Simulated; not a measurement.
One geometry of [Mn(CN)(H2O)5]3+ (CH10MnNO5³⁺), several levels of theory.

```yaml
crystal:
  periodic: [false, false, false]
  atoms:
    - {symbol: Mn, position_ang: [-0.007702, -0.001169, 0.125926]}
    - {symbol: C, position_ang: [-0.087348, -0.019523, 1.993799]}
    - {symbol: N, position_ang: [-0.133494, -0.031209, 3.187974]}
    - {symbol: O, position_ang: [0.088899, 0.018859, -1.935523]}
    - {symbol: H, position_ang: [0.188202, -0.766885, -2.529472]}
    - {symbol: H, position_ang: [0.045907, 0.815651, -2.521435]}
    - {symbol: O, position_ang: [1.928772, 0.178018, 0.188049]}
    - {symbol: H, position_ang: [2.502471, 0.226249, 0.997727]}
    - {symbol: H, position_ang: [2.498749, 0.239052, -0.622462]}
    - {symbol: O, position_ang: [-1.942066, -0.179780, 0.017443]}
    - {symbol: H, position_ang: [-2.582293, -0.244139, 0.774585]}
    - {symbol: H, position_ang: [-2.442085, -0.223775, -0.839228]}
    - {symbol: O, position_ang: [-0.185823, 1.960166, 0.031482]}
    - {symbol: H, position_ang: [0.546372, 2.562429, 0.328126]}
    - {symbol: H, position_ang: [-1.037925, 2.415473, 0.263237]}
    - {symbol: O, position_ang: [0.177971, -1.960811, 0.007879]}
    - {symbol: H, position_ang: [-0.571770, -2.568687, 0.243656]}
    - {symbol: H, position_ang: [1.013172, -2.419930, 0.288226]}
basis:
  gaussian: {orbitals: 6-31G}
total_charge: 3
magnetization: {spin_polarized: true, initial_magnetization: 3}
hamiltonian: {xc: {name: B3LYP}, dispersion: d4}
scf: {omitted_lower_state_checks: [starts]}
output: {orbitals: {seedname: orbitals}}
```

The file start.molden holds the orbitals of an earlier run on this structure, at another level or in another basis.

```sh
$ dft run in.yaml --threads 6 --pin off --events-out ev --progress --plain --max-ram 7833MiB
```

It prints (some lines left out):

```
Functional definition: B3LYP
1228 factors; integrals over basis functions are off by at most 2.1e-4 eV
mean field evaluation 1: about -44091.2926 eV, gradient 1.7e2 eV
mean field evaluation 2: about -42549.4253 eV, gradient 4.9e2 eV
mean field evaluation 4: about -43786.2596 eV, gradient 3.0e2 eV
mean field evaluation 8: about -44205.6403 eV, gradient 1.7e1 eV
mean field evaluation 16: about -44207.0376 eV, gradient 1.4e-1 eV
mean field evaluation 32: about -44207.0383 eV, gradient 1.5e-4 eV
mean field -44207.03827217 eV, -1624.5786918954 hartree, gradient 7.5e-5 eV, S^2 3.856243; 0 other end points of the search recorded, 0 dependent functions left out
reference -44207.03861611 eV, -1624.5787045350 hartree; 44, 41 occupied and 68, 71 virtual orbitals, 1228 factors
Total energy: -44207.61009421 eV, -1624.5997059680 hartree
Checks for a lower state left out: starts
```

Hardware: 6 threads of Intel Xeon on a shared host. Wall time 9.1 s.

As the first input, with `gaussian: {orbitals: def2-SVP, initial_orbitals: start.molden}`, `hamiltonian: {xc: pbe, dispersion: d4}` (abridged; 8 s):

```
Functional definition: PBE
mean field -44179.30850313 eV, -1623.5596416793 hartree, gradient 1.6e-5 eV, S^2 3.801866
Total energy: -44179.66764438 eV, -1623.5728398766 hartree
Checks for a lower state left out: starts
```

The first input with `gaussian: {orbitals: def2-TZVP, initial_orbitals: start.molden}`, `correlation: {method: mp2}` and without the key `hamiltonian` (abridged; 36 s):

```
Functional definition: HF
mean field -44116.30796282 eV, -1621.2444145260 hartree, gradient 2.6e-6 eV, S^2 5.066216
12 core orbitals not correlated: weight in the atoms' cores, before any rotation towards them, 1.000 or more for the frozen orbitals, at most 0.000 for the correlated occupied ones
second order -52.27452465 eV of doubles, -0.00000000 eV of singles
Total energy: -44168.58248747 eV, -1623.1654678739 hartree
Checks for a lower state left out: starts
```

First input, but with `hamiltonian: {xc: hf}` (abridged; 6 s):

```
Functional definition: HF
mean field evaluation 16: about -44103.7768 eV, gradient 4.1e-1 eV
mean field -44103.78107775 eV, -1620.7840599908 hartree, gradient 1.9e-5 eV, S^2 5.054532
Total energy: -44103.78107775 eV, -1620.7840599908 hartree
Checks for a lower state left out: starts
```

Geometry: PBE-D4/def2-SVP.

The 6-31G sets use Cartesian d functions. B3LYP takes the VWN-RPA correlation. Correlated methods freeze 12 core orbitals; core or outer-core shells of Mn are correlated, in sets that lack core-valence functions. At MP2/def2-TZVP, HF/6-31G the charge 3 quartet is spin-contaminated (final ⟨S²⟩ up to 5.07, 3.75 for a pure state).
